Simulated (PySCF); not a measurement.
PySCF job for Mg(Et)(SeH) (C2H6MgSe), SMILES [Mg]([CH2]C)[SeH], M06-2X/def2-TZVP. Geometry optimised at B3LYP-D3(BJ)/def2-SVP. The structure was generated by enumeration; whether it is a known compound was not checked. Other conformers were not sampled.

```python
import numpy as np
from pyscf import gto, scf, dft, lo
from pyscf.data import radii
from pyscf.prop.polarizability import rks as pol

mol = gto.M(
    atom='''
    Mg   -0.10488940   -0.66254660   -0.18361158
    C    -0.73756249   -2.40996051   -1.17604055
    C    -1.61465039   -2.19291998   -2.42112108
    H    -1.27510851   -3.04022630   -0.44302981
    H     0.16376973   -2.99057534   -1.44805132
    H    -1.09693046   -1.60343143   -3.19757841
    H    -2.54792638   -1.65321457   -2.18417334
    H    -1.91504895   -3.14444225   -2.89792449
    Se    0.60828271    1.39467298    0.94222540
    H     1.36158261    0.58085064    1.92140255
    ''',
    basis='def2-TZVP',
    charge=0,
    spin=0,
    max_memory=1600,
    verbose=4,
)
mf = dft.RKS(mol, xc='m06-2x').density_fit(auxbasis='def2-universal-jkfit')
mf.grids.level = 4
mf.conv_tol = 1e-10
mf.max_cycle = 100
mf.kernel()
mf.analyze()

# [left out here: the lines that compute and print the populations, bond orders and multipoles]
```

It prints:

```
PySCF version 2.14.0

[INPUT] verbose = 4
[INPUT] num. atoms = 10
[INPUT] num. electrons = 64
[INPUT] charge = 0
[INPUT] spin (= nelec alpha-beta = 2S) = 0
[INPUT] symmetry False subgroup None
[INPUT] Mole.unit = angstrom
[INPUT] Symbol           X                Y                Z      unit          X                Y                Z       unit  Magmom
[INPUT]  1 Mg    -0.104889400000  -0.662546600000  -0.183611580000 AA   -0.198212239370  -1.252031618762  -0.346975599499 Bohr   0.0
[INPUT]  2 C     -0.737562490000  -2.409960510000  -1.176040550000 AA   -1.393791105852  -4.554165334917  -2.222394550883 Bohr   0.0
[INPUT]  3 C     -1.614650390000  -2.192919980000  -2.421121080000 AA   -3.051247024022  -4.144018175287  -4.575255755611 Bohr   0.0
[INPUT]  4 H     -1.275108510000  -3.040226300000  -0.443029810000 AA   -2.409605863002  -5.745195063700  -0.837205005918 Bohr   0.0
[INPUT]  5 H      0.163769730000  -2.990575340000  -1.448051320000 AA    0.309479937194  -5.651368347478  -2.736420409115 Bohr   0.0
[INPUT]  6 H     -1.096930460000  -1.603431430000  -3.197578410000 AA   -2.072898147093  -3.030046262220  -6.042547456722 Bohr   0.0
[INPUT]  7 H     -2.547926380000  -1.653214570000  -2.184173340000 AA   -4.814883043754  -3.124122762441  -4.127489421177 Bohr   0.0
[INPUT]  8 H     -1.915048950000  -3.144442250000  -2.897924490000 AA   -3.618918030636  -5.942134667011  -5.476283615770 Bohr   0.0
[INPUT]  9 Se     0.608282710000   1.394672980000   0.942225400000 AA    1.149487728208   2.635549965531   1.780547953609 Bohr   0.0
[INPUT] 10 H      1.361582610000   0.580850640000   1.921402550000 AA    2.573018228870   1.097648628878   3.630924594541 Bohr   0.0

nuclear repulsion = 241.321882499586
number of shells = 74
number of NR pGTOs = 296
number of NR cGTOs = 178
basis = def2-TZVP
ecp = {}


[settings echo left out]
init E= -2680.64730215835
  HOMO = -0.2800377308275  LUMO = -0.0810903113689889  gap/eV = 5.41364
[...]
MO #109 energy= 1.62421172547086   occ= 0
MO #110 energy= 1.6483246240671    occ= 0
MO #111 energy= 1.7294886746466    occ= 0
MO #112 energy= 1.79127589770273   occ= 0
MO #113 energy= 1.80964308124694   occ= 0
MO #114 energy= 1.85499219673158   occ= 0
MO #115 energy= 1.87649231873252   occ= 0
MO #116 energy= 1.88616432565185   occ= 0
MO #117 energy= 1.90362092480268   occ= 0
MO #118 energy= 1.93399998009501   occ= 0
MO #119 energy= 1.94032474828114   occ= 0
MO #120 energy= 1.94861127384101   occ= 0
MO #121 energy= 1.98133507667331   occ= 0
MO #122 energy= 2.04153596885956   occ= 0
MO #123 energy= 2.04934432226521   occ= 0
MO #124 energy= 2.15320104324737   occ= 0
MO #125 energy= 2.1740918648317    occ= 0
MO #126 energy= 2.29564244722491   occ= 0
MO #127 energy= 2.34976606161237   occ= 0
MO #128 energy= 2.39456506204184   occ= 0
MO #129 energy= 2.3975089430045    occ= 0
MO #130 energy= 2.40133106063417   occ= 0
MO #131 energy= 2.42142878654062   occ= 0
MO #132 energy= 2.44842826179067   occ= 0
MO #133 energy= 2.53414969815554   occ= 0
MO #134 energy= 2.56434597691175   occ= 0
MO #135 energy= 2.5903603240711    occ= 0
MO #136 energy= 2.64002220397484   occ= 0
MO #137 energy= 2.69199950413746   occ= 0
MO #138 energy= 2.77047203246595   occ= 0
MO #139 energy= 2.80022366700151   occ= 0
MO #140 energy= 2.87907962390349   occ= 0
MO #141 energy= 2.92186823507221   occ= 0
MO #142 energy= 3.03615739938804   occ= 0
MO #143 energy= 3.08163700121736   occ= 0
MO #144 energy= 3.10226132023522   occ= 0
MO #145 energy= 3.10749612907822   occ= 0
MO #146 energy= 3.18438738471054   occ= 0
MO #147 energy= 3.2119737715548    occ= 0
MO #148 energy= 3.22531288626554   occ= 0
MO #149 energy= 3.2963171857298    occ= 0
MO #150 energy= 3.3119073071983    occ= 0
MO #151 energy= 3.40620098993692   occ= 0
MO #152 energy= 3.4855795435041    occ= 0
MO #153 energy= 3.55737231085826   occ= 0
MO #154 energy= 3.57369435195902   occ= 0
MO #155 energy= 3.61350089698698   occ= 0
MO #156 energy= 3.65684930780863   occ= 0
MO #157 energy= 3.66249340201116   occ= 0
MO #158 energy= 3.71166838202824   occ= 0
MO #159 energy= 3.71655642874823   occ= 0
MO #160 energy= 3.81978973800797   occ= 0
MO #161 energy= 3.85429318841071   occ= 0
MO #162 energy= 3.88882054707362   occ= 0
MO #163 energy= 3.9441390921835    occ= 0
MO #164 energy= 4.16927167187706   occ= 0
MO #165 energy= 4.26973541437835   occ= 0
MO #166 energy= 4.32179581863348   occ= 0
MO #167 energy= 4.3797511341776    occ= 0
MO #168 energy= 4.4601175499364    occ= 0
MO #169 energy= 4.68177606740011   occ= 0
MO #170 energy= 5.12280679419826   occ= 0
MO #171 energy= 6.5806210880774    occ= 0
MO #172 energy= 6.58097322434352   occ= 0
MO #173 energy= 6.62766007944636   occ= 0
MO #174 energy= 6.63639115939992   occ= 0
MO #175 energy= 6.74025622844901   occ= 0
MO #176 energy= 6.8850352936414    occ= 0
MO #177 energy= 22.2872236884943   occ= 0
MO #178 energy= 22.364093106952    occ= 0
 ** Mulliken pop on meta-lowdin orthogonal AOs  **
 ** Mulliken pop  **
pop of  0 Mg 1s           1.99999
pop of  0 Mg 2s           1.99972
pop of  0 Mg 3s           0.69697
pop of  0 Mg 4s           0.00792
pop of  0 Mg 5s           0.00045
pop of  0 Mg 2px          1.99985
pop of  0 Mg 2py          1.99991
pop of  0 Mg 2pz          1.99986
pop of  0 Mg 3px          0.01626
pop of  0 Mg 3py          0.01775
pop of  0 Mg 3pz          0.01257
pop of  0 Mg 4px          0.00140
pop of  0 Mg 4py          0.00717
pop of  0 Mg 4pz          0.00272
pop of  0 Mg 5px          0.00141
pop of  0 Mg 5py          0.00453
pop of  0 Mg 5pz          0.00223
pop of  0 Mg 3dxy         0.00031
pop of  0 Mg 3dyz         0.00030
pop of  0 Mg 3dz^2        0.00017
pop of  0 Mg 3dxz         0.00009
pop of  0 Mg 3dx2-y2      0.00024
pop of  0 Mg 4dxy         0.00284
pop of  0 Mg 4dyz         0.00271
pop of  0 Mg 4dz^2        0.00176
pop of  0 Mg 4dxz         0.00129
pop of  0 Mg 4dx2-y2      0.00130
pop of  0 Mg 5dxy         0.00022
pop of  0 Mg 5dyz         0.00021
pop of  0 Mg 5dz^2        0.00033
pop of  0 Mg 5dxz         0.00017
pop of  0 Mg 5dx2-y2      0.00044
pop of  1 C 1s            1.99995
pop of  1 C 2s            1.13303
pop of  1 C 3s            0.00630
pop of  1 C 4s            0.00110
pop of  1 C 5s            0.00020
pop of  1 C 2px           1.10269
pop of  1 C 2py           1.33673
pop of  1 C 2pz           1.10372
pop of  1 C 3px           0.00224
pop of  1 C 3py           0.01413
pop of  1 C 3pz           0.00413
pop of  1 C 4px           0.00044
pop of  1 C 4py           0.00017
pop of  1 C 4pz           0.00044
pop of  1 C 3dxy          0.00087
pop of  1 C 3dyz          0.00117
pop of  1 C 3dz^2         0.00038
pop of  1 C 3dxz          0.00075
pop of  1 C 3dx2-y2       0.00035
pop of  1 C 4dxy          0.00044
pop of  1 C 4dyz          0.00045
pop of  1 C 4dz^2         0.00015
pop of  1 C 4dxz          0.00023
pop of  1 C 4dx2-y2       0.00009
pop of  1 C 4f-3          0.00020
pop of  1 C 4f-2          0.00039
pop of  1 C 4f-1          0.00003
pop of  1 C 4f+0          0.00004
pop of  1 C 4f+1          0.00029
pop of  1 C 4f+2          0.00014
pop of  1 C 4f+3          0.00002
pop of  2 C 1s            1.99995
pop of  2 C 2s            1.02776
pop of  2 C 3s            0.00198
pop of  2 C 4s            0.00097
pop of  2 C 5s            0.00003
pop of  2 C 2px           1.08867
pop of  2 C 2py           1.12274
pop of  2 C 2pz           1.06220
pop of  2 C 3px           0.00183
pop of  2 C 3py           0.00110
pop of  2 C 3pz           0.00195
pop of  2 C 4px           0.00027
pop of  2 C 4py           0.00014
pop of  2 C 4pz           0.00041
pop of  2 C 3dxy          0.00112
pop of  2 C 3dyz          0.00125
pop of  2 C 3dz^2         0.00050
pop of  2 C 3dxz          0.00093
pop of  2 C 3dx2-y2       0.00046
pop of  2 C 4dxy          0.00012
pop of  2 C 4dyz          0.00014
pop of  2 C 4dz^2         0.00012
pop of  2 C 4dxz          0.00012
pop of  2 C 4dx2-y2       0.00015
pop of  2 C 4f-3          0.00031
pop of  2 C 4f-2          0.00054
pop of  2 C 4f-1          0.00004
pop of  2 C 4f+0          0.00009
pop of  2 C 4f+1          0.00037
pop of  2 C 4f+2          0.00031
pop of  2 C 4f+3          0.00006
pop of  3 H 1s            0.89890
pop of  3 H 2s            0.00296
pop of  3 H 3s            0.00198
pop of  3 H 2px           0.00016
pop of  3 H 2py           0.00042
pop of  3 H 2pz           0.00033
pop of  4 H 1s            0.89892
pop of  4 H 2s            0.00296
pop of  4 H 3s            0.00198
pop of  4 H 2px           0.00043
pop of  4 H 2py           0.00040
pop of  4 H 2pz           0.00009
pop of  5 H 1s            0.89621
pop of  5 H 2s            0.00318
pop of  5 H 3s            0.00210
pop of  5 H 2px           0.00018
pop of  5 H 2py           0.00019
pop of  5 H 2pz           0.00041
pop of  6 H 1s            0.89625
pop of  6 H 2s            0.00317
pop of  6 H 3s            0.00210
pop of  6 H 2px           0.00055
pop of  6 H 2py           0.00016
pop of  6 H 2pz           0.00007
pop of  7 H 1s            0.89203
pop of  7 H 2s            0.00370
pop of  7 H 3s            0.00236
pop of  7 H 2px           0.00008
pop of  7 H 2py           0.00056
pop of  7 H 2pz           0.00015
pop of  8 Se 1s           1.99997
pop of  8 Se 2s           1.99957
pop of  8 Se 3s           1.99841
pop of  8 Se 4s           1.81908
pop of  8 Se 5s           0.00755
pop of  8 Se 6s           0.00250
pop of  8 Se 2px          1.99999
pop of  8 Se 2py          1.99998
pop of  8 Se 2pz          1.99998
pop of  8 Se 3px          1.99987
pop of  8 Se 3py          1.99987
pop of  8 Se 3pz          1.99987
pop of  8 Se 4px          1.71384
pop of  8 Se 4py          1.61503
pop of  8 Se 4pz          1.52526
pop of  8 Se 5px          0.00578
pop of  8 Se 5py          0.00207
pop of  8 Se 5pz          0.00582
pop of  8 Se 6px          0.00044
pop of  8 Se 6py          0.00167
pop of  8 Se 6pz          0.00057
pop of  8 Se 3dxy         1.99996
pop of  8 Se 3dyz         1.99995
pop of  8 Se 3dz^2        1.99997
pop of  8 Se 3dxz         1.99996
pop of  8 Se 3dx2-y2      1.99997
pop of  8 Se 4dxy         0.00870
pop of  8 Se 4dyz         0.00994
pop of  8 Se 4dz^2        0.00160
pop of  8 Se 4dxz         0.00145
pop of  8 Se 4dx2-y2      0.00663
pop of  8 Se 5dxy         0.00155
pop of  8 Se 5dyz         0.00126
pop of  8 Se 5dz^2        0.00060
pop of  8 Se 5dxz         0.00027
pop of  8 Se 5dx2-y2      0.00105
pop of  8 Se 6dxy         0.00006
pop of  8 Se 6dyz         0.00004
pop of  8 Se 6dz^2        0.00005
pop of  8 Se 6dxz         0.00005
pop of  8 Se 6dx2-y2      0.00004
pop of  8 Se 4f-3         0.00014
pop of  8 Se 4f-2         0.00049
pop of  8 Se 4f-1         0.00002
pop of  8 Se 4f+0         0.00017
pop of  8 Se 4f+1         0.00028
pop of  8 Se 4f+2         0.00036
pop of  8 Se 4f+3         0.00020
pop of  9 H 1s            0.93372
pop of  9 H 2s            0.00515
pop of  9 H 3s            0.00054
pop of  9 H 2px           0.00145
pop of  9 H 2py           0.00137
pop of  9 H 2pz           0.00190
 [note: PySCF takes these on meta-Lowdin orbitals]
 ** Mulliken atomic charges  **
charge of    0Mg =      1.21693
charge of    1C =     -0.71127
charge of    2C =     -0.31664
charge of    3H =      0.09523
charge of    4H =      0.09522
charge of    5H =      0.09773
charge of    6H =      0.09769
charge of    7H =      0.10112
charge of    8Se =     -0.73188
charge of    9H =      0.05587
Dipole moment(X, Y, Z, Debye): -0.26209, -1.82186, -0.48485
Mulliken charges [ 0.6966 -0.639  -0.4099  0.1616  0.1616  0.1339  0.1338  0.1416 -0.5098
  0.1295] spin [0. 0. 0. 0. 0. 0. 0. 0. 0. 0.]
lowdin charges [ 0.2528 -0.5374 -0.3615  0.1367  0.1367  0.1205  0.1204  0.1133 -0.0472
  0.0656] spin [0. 0. 0. 0. 0. 0. 0. 0. 0. 0.]
meta_lowdin charges [ 1.2169 -0.7113 -0.3166  0.0952  0.0952  0.0977  0.0977  0.1011 -0.7319
  0.0559] spin [0. 0. 0. 0. 0. 0. 0. 0. 0. 0.]
IAO charges [ 1.331  -0.8251 -0.401   0.1219  0.1219  0.1256  0.1255  0.1274 -0.7679
  0.0405] spin [0. 0. 0. 0. 0. 0. 0. 0. 0. 0.]
bond order Mg1-C2: Mayer 0.849, Wiberg (Lowdin) 0.885
bond order Mg1-C3: Mayer -0.003, Wiberg (Lowdin) 0.146
bond order C2-C3: Mayer 0.910, Wiberg (Lowdin) 1.379
bond order C2-H4: Mayer 0.947, Wiberg (Lowdin) 0.874
bond order C2-H5: Mayer 0.947, Wiberg (Lowdin) 0.874
bond order C3-H6: Mayer 0.974, Wiberg (Lowdin) 0.906
bond order C3-H7: Mayer 0.974, Wiberg (Lowdin) 0.906
bond order C3-H8: Mayer 0.975, Wiberg (Lowdin) 0.912
bond order Mg1-Se9: Mayer 0.954, Wiberg (Lowdin) 1.559
bond order Mg1-H10: Mayer 0.019, Wiberg (Lowdin) 0.113
bond order Se9-H10: Mayer 0.946, Wiberg (Lowdin) 0.985
dipole / D [-0.2621 -1.8219 -0.4848] traceless quadrupole (Buckingham) / D A [[ 3.1632 -5.1994  0.0889]
 [-5.1994 -5.5028 -7.7604]
 [ 0.0889 -7.7604  2.3396]]
ESP charges [ 0.5714 -0.169   0.0116 -0.0201 -0.0189 -0.0063 -0.0037 -0.0058 -0.4593
  0.1   ]
Isotropic polarizability 83.2784020322
Polarizability anisotropy 16.6062962844
 [note: this figure uses only the diagonal elements (xx 74.01, yy 93.16, zz 82.66 bohr^3) and so depends on the orientation; the true, rotation-invariant anisotropy also includes the off-diagonal ones (xy 12.07, xz 9.92, yz 18.50 bohr^3) and is much larger]
```

Self-consistency was reached.

Cost: very roughly 3 core-minutes.
